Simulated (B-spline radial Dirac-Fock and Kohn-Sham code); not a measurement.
## Dipole and non-dipole photoemission parameters of At 4p3/2

System: the At atom, configuration [Xe] 4f14 5d10 6s2 6p5; threshold 740.0 eV (tabulated edge). Model: Dirac-Hartree-Slater photoionisation with a Latter tail; cross sections with all multipoles, angular parameters from the dipole term and its interference with E2. Program: a radial B-spline solver.

The run's input, task.json:

```json
{"items": [{
  "Z": 85,
  "q": 0,
  "cfg": [[1, 0, 2], [2, 0, 2], [2, 1, 6], [3, 0, 2], [3, 1, 6], [3, 2, 10], [4, 0, 2], [4, 1, 6], [4, 2, 10], [4, 3, 14], [5, 0, 2], [5, 1, 6], [5, 2, 10], [6, 0, 2], [6, 1, 5]],
  "A": 210,
  "rrms": 5.5391,
  "do": "xps",
  "hv": [58.1, 60, 84.6, 89.1, 100, 104.0, 122.0, 150, 164.0, 180.0, 325.0, 368.0, 378.0, 383.0, 400, 561.0, 607.0, 800.0, 985.0, 1000, 1150.0, 1253.6, 1270.0, 1400.0, 2000, 2200.0, 3800.0, 5414.7, 6400.0, 10700.0],
  "edges": {"K": 95730.0, "L1": 17493.0, "L2": 16785.0, "L3": 14214.0, "M1": 4317.0, "M2": 4008.0, "M3": 3426.0, "M4": 2909.0, "M5": 2787.0, "N1": 1042.0, "N2": 886.0, "N3": 740.0, "N4": 533.0, "N5": 507.0, "N6": 210.0, "N7": 210.0, "O1": 195.0, "O2": 148.0, "O3": 115.0}
}]}
```

Command: `python xray2_run.py task.json out`

```tsv
hν (eV)	σ (kb)	β	γ	δ
800	180	-0.370	-0.315	0.145
985	149	0.497	0.103	0.112
1000	147	0.538	0.127	0.108
1150	127	0.834	0.291	0.075
1253.6	114	0.971	0.347	0.057
1270	113	0.989	0.352	0.055
1400	?	?	?	?
2000	60.5	1.419	0.275	0.008
2200	52.3	1.474	0.223	0.004
3800	20.5	1.675	-0.034	0.003
5414.7	10.4	1.736	-0.026	0.010
6400	7.33	1.750	0.047	0.014
10700	2.35	1.748	0.547	0.026
```

Task: Give the values at 1400 eV.

Result: σ = 99.6 kb, β = 1.114, γ = 0.377, δ = 0.040.

Values without a named source are computed, but for edge energies of neutral atoms, which are taken from tables.
